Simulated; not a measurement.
All-electron atom: Am28+ in [Kr] 4d10 4f14 5s2 5p5. Calculated with a radial shooting solver on a logarithmic mesh with Libxc functionals: Dirac Kohn-Sham, PBE, spin-unpolarised, spherical densities, point nucleus; open shells are shared between the two j in proportion to 2j + 1.

Unscreened Slater integrals over Kohn-Sham orbitals (eV). Large and small components are both included.

| integral | value |
|---|---|
| F0(5p3/2,5p3/2) | 36.994 |
| F2(5p3/2,5p3/2) | 19.904 |
| F0(5p3/2,5p1/2) | 38.540 |
| G2(5p3/2,5p1/2) | 19.470 |
| F0(5p3/2,5s1/2) | 38.893 |
| G1(5p3/2,5s1/2) | 24.927 |
| F0(5p3/2,4f7/2) | 45.288 |
| F2(5p3/2,4f7/2) | 14.747 |
| G2(5p3/2,4f7/2) | 4.3743 |
| G4(5p3/2,4f7/2) | 4.1441 |
| F0(5p1/2,5p1/2) | 40.442 |
| F0(5p1/2,5s1/2) | 40.870 |
| G1(5p1/2,5s1/2) | 28.215 |
| F0(5p1/2,4f7/2) | 48.673 |
| G4(5p1/2,4f7/2) | 5.2648 |
| F0(5s1/2,5s1/2) | 41.320 |
| F0(5s1/2,4f7/2) | 49.456 |
| G3(5s1/2,4f7/2) | 5.8218 |
| F0(4f7/2,4f7/2) | 75.235 |
| F2(4f7/2,4f7/2) | 39.259 |
| F4(4f7/2,4f7/2) | 25.463 |
| F6(4f7/2,4f7/2) | 18.578 |

Timing: the calculation behind this took 0.15 s (wall time) on one thread (processor not recorded).
